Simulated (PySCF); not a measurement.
Method: TPSSh-D3(BJ)/def2-TZVP // r2SCAN-D4/def2-SVP (PySCF 2.14.0). All species are isolated molecules in the gas phase. One relaxed conformer stands for a flexible species; it need not be the lowest. 

Reference species: [Cd(Cl)2] (neutral, multiplicity 1).

The mean distance from the central atom to its bonded neighbours comes out as 2.276 Å and the coordination number is 2. The charge on the central atom (Mulliken) comes out as 0.81 e.

After one change: the mean distance from the central atom to its bonded neighbours decreases by 0.127 Å; the coordination number stays essentially unchanged; the charge on the central atom (Mulliken) falls by 0.12 e.

### Question
Name the change that produced these shifts. The new species is one of these.
A. [Cd(Cl)(N(CH3)2)]
B. [Cd(Cl)(OH)]
C. [Cd(Cl)(F)]
D. [Cd(Cl)(OCH3)]

### Answer
A, [Cd(Cl)(N(CH3)2)]
